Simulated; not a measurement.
Consider the ligand exchange at the Si–C bond: `FC(F)[SiH3]` + `NCN` → `NCN[SiH3]` + `FCF`.

Calculated with an electronic-structure code (gas phase, PBE0-D4/def2-TZVP geometries, no zero-point term in ΔE). CCSD(T)/CBS adds triple-zeta CCSD(T) − MP2 to the extrapolated MP2 energy (def2 sets, frozen cores). This one scheme is used for every species. DFT in def2-TZVPP. One conformer a species, not always the lowest.

`FC(F)[SiH3]`:

Z-matrix (Å, degrees):
```
C
F 1 1.366
Si 1 1.920 2 110.1
F 1 1.366 2 107.4 3 119.9
H 1 1.097 2 107.2 3 -125.2
H 3 1.484 1 108.1 2 179.5
H 3 1.484 1 108.1 2 -61.3
H 3 1.481 1 108.3 2 59.1
```

`NCN`:

Z-matrix (Å, degrees):
```
C
N 1 1.459
N 1 1.440 2 113.7
H 1 1.094 2 106.9 3 -119.6
H 1 1.099 2 113.6 3 122.8
H 2 1.013 1 110.9 3 166.8
H 2 1.014 1 110.8 3 -74.4
H 3 1.012 1 110.9 2 70.0
H 3 1.014 1 109.4 2 -47.9
```

`NCN[SiH3]`:

Z-matrix (Å, degrees):
```
C
N 1 1.437
N 1 1.448 2 109.5
H 1 1.100 2 112.6 3 -118.9
H 1 1.103 2 107.1 3 124.4
Si 2 1.714 1 124.6 3 -146.0
H 2 1.009 1 112.5 3 53.2
H 3 1.012 1 111.2 2 -172.8
H 3 1.013 1 110.4 2 66.9
H 6 1.495 2 115.5 1 -69.6
H 6 1.489 2 108.6 1 50.2
H 6 1.486 2 107.4 1 170.2
```

`FCF`:

Z-matrix (Å, degrees):
```
C
F 1 1.351
F 1 1.351 2 108.6
H 1 1.093 2 108.8 3 118.2
H 1 1.094 2 108.8 3 -118.2
```

```
             level  ΔE (kcal/mol)
         r2SCAN-D4          -18.0
           ωB97M-V          -18.1
CCSD(T)/def2-TZVPP          -19.3
SCS-MP2/def2-QZVPP          -20.6
```

What does CCSD(T)/CBS give? (Best estimate.)

Computed: -19.0 kcal/mol. The listed levels differ from it by 1.0, 0.9, -0.3, -1.6 kcal/mol.

Largest T1 diagnostic among the species: 0.012.

The D4 term adds −0.8 kcal/mol with B3LYP and −0.5 kcal/mol with PBE0; it sums over pairs of atoms, weighted by their polarisabilities, and B3LYP, whose exchange is more repulsive, gets the larger term. From PBE to PBE0 (25 % exact exchange), in def2-TZVPP and without D4, ΔE moves by −1.9 kcal/mol.

B3LYP here is the variant with VWN-RPA as its local correlation; programs differ in this.

CCSD(T)/CBS has its own doubt, a few kJ/mol and more with outer-core shells, so smaller differences from it don't rank the levels.

Wall times of runs on species here (5 to 12 atoms): PBE0-D4/def2-TZVPP single point (4 runs), 0.45 to 2.4 s each on 2 to 4 threads; B97M-V/def2-TZVPP single point (3 runs), 1.3 to 7.5 s each on 2 threads; wB97M-V/def2-TZVPP single point (4 runs), 1.6 to 8.5 s each on 2 to 4 threads; PBE0-D4/def2-TZVP relaxation (4 runs), 2.4 to 26 s each on 2 to 4 threads; CCSD(T)/def2-QZVPP single point, 17 s on 2 threads; PBE0-D4/def2-TZVP vibrational analysis (3 runs), 7 to 77 s each on 2 threads. They ran on various AMD EPYC and Arm Neoverse processors (where recorded). Some hosts were shared, so the times are rough. The program was a development build.
